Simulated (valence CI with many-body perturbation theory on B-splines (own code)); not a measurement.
Ac⁵⁸⁺: electric-dipole lines

Computed by valence CI with perturbative core correlation (CI+MBPT): three valence electrons over a frozen Dirac-Fock core [Ar] 3d10, a basis of 11 s, 11 p, 9 d, 7 f, 5 g, 2 h, 1 i functions for each j, with the one-electron correlation potential Σ1 (screened to all orders), the two-electron term Σ2, the three-electron term Σ3, Breit, model QED; selected single and double excitations, second order for the rest (own B-spline code, finite nucleus).

The last digits are not significant, and no measured levels were compared; by estimate large intervals hold to a few tenths of a per cent, small ones and those within an open d or f shell to about a per cent.

Lines 1 to 50 of 281 in falling wavelength, among levels below 1099.7 eV, chosen from the strongest by gf and those to the six lowest levels. Wavelengths and rates use the calculated energies. Electric multipoles are in the length gauge, E1 and E2 with the static RPA response of the core. Weak lines are less certain than strong ones. Lines between different terms over intervals too small for the method are left out, as are lines whose strength nearly cancels. The highest levels of a list are the least certain.

Levels are named by their leading jj configuration (3d3/2^4 stands for four electrons in 3d with j = 3/2), which in mixed levels can hold well under half, so a name can repeat and another be missing. Letters in brackets count levels of one name in rising energy.

```csv
λ vac (nm),Upper,Lower,A (s⁻¹),S (a.u.) with core polarisation,S without
10.70,(4p1/2 4p3/2 4d3/2) J=7/2,(4s 4p3/2 4d3/2) J=5/2 [b],1.31e+10,6.35e-02,6.72e-02
10.35,(4s 4p1/2 4d3/2) J=5/2,(4s^2 4d3/2) J=3/2,2.17e+10,7.11e-02,7.51e-02
10.34,(4s 4p1/2 4p3/2) J=3/2 [a],(4s^2 4p3/2) J=3/2,4.60e+09,1.00e-02,1.06e-02
10.05,(4p1/2 4p3/2 4d5/2) J=9/2,(4s 4p3/2 4d5/2) J=7/2 [b],1.15e+10,5.74e-02,6.07e-02
9.866,(4s^2 4p3/2) J=3/2,(4s 4p1/2^2) J=1/2,1.16e+08,2.19e-04,2.31e-04
9.773,(4p1/2 4p3/2 4d5/2) J=7/2 [b],(4s 4p3/2 4d5/2) J=5/2 [b],2.36e+10,8.69e-02,9.18e-02
9.676,(4p1/2 4p3/2^2) J=5/2,(4s 4p3/2^2) J=3/2,2.03e+10,5.44e-02,5.75e-02
9.575,(4p1/2^2 4d3/2) J=3/2,(4s 4p1/2 4d3/2) J=3/2 [b],2.31e+10,4.00e-02,4.22e-02
9.554,(4s 4p1/2 4f5/2) J=7/2,(4s^2 4f5/2) J=5/2,3.34e+10,1.15e-01,1.21e-01
9.518,(4s 4p1/2 4d5/2) J=7/2,(4s^2 4d5/2) J=5/2,3.14e+10,1.07e-01,1.13e-01
9.442,(4s 4p1/2 4p3/2) J=5/2,(4s^2 4p3/2) J=3/2,2.67e+10,6.66e-02,7.03e-02
9.394,(4s 4p1/2 4f7/2) J=9/2,(4s^2 4f7/2) J=7/2,4.02e+10,1.65e-01,1.73e-01
9.372,(4p1/2^2 4d3/2) J=3/2,(4s 4p1/2 4d3/2) J=1/2,2.07e+10,3.36e-02,3.54e-02
9.304,(4p1/2 4p3/2 4d3/2) J=5/2 [b],(4s 4p3/2 4d3/2) J=5/2 [b],1.36e+10,3.25e-02,3.43e-02
9.252,(4p1/2 4p3/2 4d5/2) J=9/2,(4s 4p3/2 4d5/2) J=7/2 [a],1.63e+10,6.37e-02,6.73e-02
9.178,(4s 4p1/2 4f7/2) J=7/2 [b],(4s^2 4f7/2) J=7/2,3.31e+10,1.01e-01,1.07e-01
9.177,(4p1/2 4p3/2 4d3/2) J=5/2 [a],(4s 4p3/2 4d3/2) J=5/2 [a],2.29e+10,5.23e-02,5.53e-02
9.148,(4p1/2 4p3/2 4d3/2) J=5/2 [a],(4s 4p3/2 4d3/2) J=3/2 [a],1.38e+10,3.12e-02,3.30e-02
9.139,(4s 4p1/2 4f5/2) J=5/2 [b],(4s^2 4f5/2) J=5/2,3.23e+10,7.31e-02,7.71e-02
9.122,(4p1/2 4p3/2 4d5/2) J=3/2 [b],(4s 4p3/2 4d5/2) J=3/2 [b],2.49e+10,3.73e-02,3.94e-02
9.099,(4p1/2 4p3/2 4d5/2) J=1/2,(4s 4p3/2 4d5/2) J=3/2 [b],4.25e+10,3.16e-02,3.34e-02
9.086,(4s 4p1/2 4f5/2) J=3/2,(4s^2 4f5/2) J=5/2,3.75e+10,5.56e-02,5.86e-02
9.060,(4s 4p1/2 4f7/2) J=5/2,(4s^2 4f7/2) J=7/2,3.79e+10,8.34e-02,8.80e-02
9.014,(4p1/2^2 4p3/2) J=3/2,(4s 4p1/2 4p3/2) J=3/2 [b],2.96e+10,4.28e-02,4.51e-02
8.982,(4s 4p1/2 4d5/2) J=5/2 [b],(4s^2 4d5/2) J=5/2,3.06e+10,6.57e-02,6.94e-02
8.962,(4s 4p1/2^2) J=1/2,(4s^2 4p1/2) J=1/2,6.20e+10,4.41e-02,4.65e-02
8.956,(4p1/2 4p3/2 4d3/2) J=3/2 [a],(4s 4p3/2 4d3/2) J=3/2 [a],2.53e+10,3.59e-02,3.79e-02
8.942,(4p1/2 4p3/2 4d5/2) J=5/2 [a],(4s 4p3/2 4d5/2) J=3/2 [a],3.03e+10,6.42e-02,6.78e-02
8.901,(4p1/2^2 4d5/2) J=5/2,(4s 4p1/2 4d5/2) J=3/2,3.47e+10,7.24e-02,7.64e-02
8.899,(4p1/2 4p3/2 4d3/2) J=7/2,(4s 4p3/2 4d3/2) J=7/2,2.78e+10,7.73e-02,8.16e-02
8.888,(4s 4p1/2 4d3/2) J=3/2 [b],(4s^2 4d3/2) J=3/2,2.67e+10,3.71e-02,3.91e-02
8.841,(4s 4p1/2 4d5/2) J=3/2,(4s^2 4d5/2) J=5/2,4.05e+10,5.53e-02,5.83e-02
8.794,(4p1/2 4p3/2 4d5/2) J=3/2 [b],(4s 4p3/2 4d5/2) J=1/2,3.12e+10,4.19e-02,4.42e-02
8.762,(4p1/2^2 4d5/2) J=5/2,(4s 4p1/2 4d5/2) J=5/2 [b],4.25e+10,8.47e-02,8.94e-02
8.761,(4p1/2 4p3/2 4d5/2) J=7/2 [b],(4s 4p3/2 4d5/2) J=7/2 [b],1.23e+10,3.26e-02,3.44e-02
8.739,(4p1/2 4p3/2 4d5/2) J=5/2 [b],(4s 4p3/2 4d5/2) J=7/2 [b],2.51e+10,4.96e-02,5.23e-02
8.704,(4p1/2 4p3/2^2) J=1/2,(4s 4p3/2^2) J=1/2,6.57e+10,4.27e-02,4.51e-02
8.699,(4p1/2^2 4f5/2) J=5/2,(4s 4p1/2 4f5/2) J=3/2,4.41e+10,8.60e-02,9.07e-02
8.650,(4p1/2^2 4f5/2) J=5/2,(4s 4p1/2 4f5/2) J=5/2 [b],5.45e+10,1.04e-01,1.10e-01
8.635,(4p1/2^2 4f7/2) J=7/2,(4s 4p1/2 4f7/2) J=5/2,5.73e+10,1.46e-01,1.53e-01
8.543,(4p1/2 4p3/2 4d5/2) J=3/2 [a],(4s 4p3/2 4d5/2) J=5/2 [a],6.00e+10,7.38e-02,7.79e-02
8.530,(4p1/2^2 4f7/2) J=7/2,(4s 4p1/2 4f7/2) J=7/2 [b],6.10e+10,1.50e-01,1.58e-01
8.458,(4s 4p1/2 4p3/2) J=3/2 [b],(4s^2 4p3/2) J=3/2,4.06e+10,4.85e-02,5.11e-02
8.445,(4p1/2 4p3/2 4d5/2) J=5/2 [a],(4s 4p3/2 4d5/2) J=5/2 [a],3.70e+10,6.61e-02,6.98e-02
8.352,(4p1/2^2 4f7/2) J=7/2,(4s 4p1/2 4f7/2) J=9/2,8.58e+10,1.97e-01,2.08e-01
8.321,(4s 4p1/2 4p3/2) J=1/2,(4s^2 4p3/2) J=3/2,4.88e+10,2.78e-02,2.93e-02
8.311,(4p1/2^2 4d3/2) J=3/2,(4s 4p1/2 4d3/2) J=5/2,9.73e+10,1.10e-01,1.16e-01
8.309,(4p1/2^2 4f5/2) J=5/2,(4s 4p1/2 4f5/2) J=7/2,8.93e+10,1.52e-01,1.60e-01
8.306,(4p1/2^2 4d5/2) J=5/2,(4s 4p1/2 4d5/2) J=7/2,8.82e+10,1.50e-01,1.58e-01
8.171,(4p1/2 4p3/2 4d5/2) J=7/2 [a],(4s 4p3/2 4d5/2) J=9/2,7.24e+10,1.56e-01,1.65e-01
```

The run behind this took 81 s of wall time on one thread of Intel Xeon 6975P-C (Granite Rapids). The host was shared, so the time is rough.
